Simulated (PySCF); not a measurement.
Level of theory: B3LYP-D3(BJ)/def2-TZVP // PBE0-D4/def2-TZVP (PySCF). Gas-phase values, no solvent. One relaxed conformer stands for a flexible species; it need not be the lowest. B3LYP has the VWN-RPA correlation part, as in Gaussian. Delta-SCF ions had no search for a lower state. 

Reference species (SMILES): `BOCC` (B–O–C–C torsion 115°) (neutral, multiplicity 1).

```yaml
S1 oscillator strength: 0.000
HOMO–LUMO gap: 7.76 eV
vertical ionisation energy (Delta-SCF): 10.92 eV
```

After one change: the S1 oscillator strength is nearly the same; the HOMO–LUMO gap increases by 0.41 eV; the vertical ionisation energy (Delta-SCF) falls by 0.25 eV.

Name the change that produced these shifts. The new species is one of these.
A) `B[C@@H](C)O`
B) `CBOC` (C–B–O–C torsion 180°)
C) `CB(C)O` (C–B–O–H torsion 2°)
D) `BCOC`

B, `CBOC` (C–B–O–C torsion 180°)
